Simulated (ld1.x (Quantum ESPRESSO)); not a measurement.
## LDA (PZ) PAW dataset for Sb (Z = 51), scalar-relativistic all-electron reference.

antimony, PAW, made with ld1.x (Quantum ESPRESSO) 7.5 (LDA (PZ), scalar-relativistic). Core [Kr], reference 4d10 5s1.75 5p3.25. Waves: 5s (bound): rcut 1.75, rcutus 1.85 bohr; 5s channel at 0.8 Ry: rcut 1.75, rcutus 1.85 bohr; 5p (bound): rcut 1.70, rcutus 1.90 bohr; 5p channel at 0.2 Ry: rcut 1.70, rcutus 1.90 bohr; 4d (bound): rcut 1.15, rcutus 1.60 bohr; 4d channel at 0.15 Ry: rcut 1.15, rcutus 1.60 bohr. Local part: all-electron potential smoothed inside 1.65 bohr (lloc = -2). Core correction: a·sin(br)/r model core, default radius (ld1.x builds one for every PAW set, though the input has nlcc=.false.). Augmentation charge: PSQ, inside the norm-conserving radii.

(1) Does this generation succeed?

## Answers

(1) No. ld1.x (Quantum ESPRESSO) 7.5 stopped with "new_paw_hamiltonian: negative rho": the spherical valence density built from the smooth waves and the augmentation charge turned negative at some radius.

Run time: the calculation behind this lasted 0.19 s of wall time on one thread (processor not recorded).
